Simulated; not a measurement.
Consider the substitution at a C–C bond: `C[CH2][Zn][CH3]` + H₂S → `[CH3][Zn][CH2]S` + CH₄.

Computed with an electronic-structure code on PBE0-D4/def2-TZVP structures; ΔE is electronic, products minus reactants. CCSD(T)/CBS adds triple-zeta CCSD(T) − MP2 to the extrapolated MP2 energy (def2 sets, frozen cores). This one scheme is used for every species. DFT in def2-TZVPP. B3LYP here is the variant with VWN-RPA as its local correlation; programs differ in this. Scalar relativity is left out up to krypton. One conformer a species, not always the lowest.

| level | ΔE (kJ/mol) | difference from CCSD(T)/CBS |
| --- | --- | --- |
| PBE-D4 | -13.6 | -2.2 |
| PBE0-D4 | -12.1 | -0.7 |
| B3LYP-D4 | -12.6 | -1.2 |
| ωB97X-V | -10.4 | 1.0 |
| ωB97M-V | -10.8 | 0.6 |
| B2PLYP | -11.2 | 0.2 |
| PBE | -12.6 | -1.2 |
| r2SCAN | -14.3 | -2.9 |
| B3LYP | -10.8 | 0.6 |
| HF/def2-TZVPP | -9.5 | 1.9 |
| MP2/def2-TZVPP | -10.3 | 1.1 |
| SCS-MP2/def2-TZVPP | -9.3 | 2.1 |
| HF/def2-QZVPP | -9.7 | 1.7 |
| SCS-MP2/def2-QZVPP | -11.4 | 0.0 |
| MP2/CBS(def2) | -13.9 | -2.5 |
| CCSD/CBS(def2) | -9.9 | 1.5 |
| CCSD(T)/CBS | -11.4 | 0 |

Largest T1 diagnostic among the species: 0.013.

CCSD(T)/CBS has its own doubt, a few kJ/mol, so smaller differences from it don't rank the levels.

Wall times of runs on species here (3 to 12 atoms): CCSD(T)/def2-TZVPP single point (2 runs), 0.3 to 0.55 s each on 2 threads; wB97M-V/def2-TZVPP single point (4 runs), 0.7 to 28 s each on 2 to 4 threads. They ran on AMD EPYC 7B13 or AMD EPYC 7R13 (where recorded). Some hosts were shared, so the times are rough. The program was a development build.
